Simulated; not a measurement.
Input (B3LYP/def2-TZVPD):

Input:
```yaml
crystal:
  periodic: [false, false, false]
  atoms:
    - {symbol: C, position_ang: [1.53788800, -0.00507245, 0.00900371]}
    - {symbol: C, position_ang: [0.06007826, 0.06220676, -0.07739376]}
    - {symbol: C, position_ang: [-0.99362372, 0.71357322, 0.32251957]}
    - {symbol: C, position_ang: [-1.10452683, -0.84476233, -0.24609088]}
    - {symbol: H, position_ang: [1.80518062, -0.92399338, 0.55106033]}
    - {symbol: H, position_ang: [2.00061200, -0.08763088, -0.98291102]}
    - {symbol: H, position_ang: [1.97797608, 0.85910783, 0.52264672]}
    - {symbol: H, position_ang: [-1.28372466, 1.35963751, 1.14481047]}
    - {symbol: H, position_ang: [-1.49893834, -0.76279241, -1.28383829]}
basis:
  gaussian:
    orbitals: def2-TZVPD
hamiltonian:
  xc: {name: B3LYP}
total_charge: -1
output: {forces: true}
```

Output:

```
Functional definition: B3LYP
integrals: 0.07 GiB planned
951 factors; their error is unknown
mean field: 0.90 GiB planned
mean field evaluation 1: about -4220.8107 eV, gradient 4.6e1 eV
mean field evaluation 2: about -4187.7327 eV, gradient 9.3e1 eV
mean field evaluation 4: about -4226.2994 eV, gradient 7.9e0 eV
mean field evaluation 8: about -4226.5472 eV, gradient 1.9e-1 eV
mean field evaluation 16: about -4226.5286 eV, gradient 9.9e-3 eV
mean field -4226.52855344 eV, -155.3220594949 hartree, gradient 2.2e-5 eV, S^2 0.000000; 0 other end points of the search recorded, 0 dependent functions left out
the calculation of the forces begins
reference -4226.52884153 eV, -155.3220700822 hartree; 15, 15 occupied and 178, 178 virtual orbitals, 951 factors
Total energy: -4226.52884153 eV, -155.3220700822 hartree
Atom 0 at     1.537888    -0.005072     0.009004 Å, force     0.027411    -0.004210    -0.030555 eV/Å
Atom 1 at     0.060078     0.062207    -0.077394 Å, force     0.043762    -0.075167    -0.018571 eV/Å
Atom 2 at    -0.993624     0.713573     0.322520 Å, force    -0.084597    -0.107400     0.073144 eV/Å
Atom 3 at    -1.104527    -0.844762    -0.246091 Å, force     0.004593     0.319946    -0.154652 eV/Å
Atom 4 at     1.805181    -0.923993     0.551060 Å, force     0.017787    -0.012661     0.012667 eV/Å
Atom 5 at     2.000612    -0.087631    -0.982911 Å, force    -0.011209     0.000164     0.017803 eV/Å
Atom 6 at     1.977976     0.859108     0.522647 Å, force    -0.011335    -0.003050    -0.000357 eV/Å
Atom 7 at    -1.283725     1.359638     1.144810 Å, force    -0.007800    -0.017910    -0.047308 eV/Å
Atom 8 at    -1.498938    -0.762792    -1.283838 Å, force     0.021387    -0.099712     0.147829 eV/Å
Dipole moment:     0.978567     0.634911     0.012282 e Å
```

It need not be the lowest isomer of its formula. Whether it binds its extra electron was not tested at this geometry.
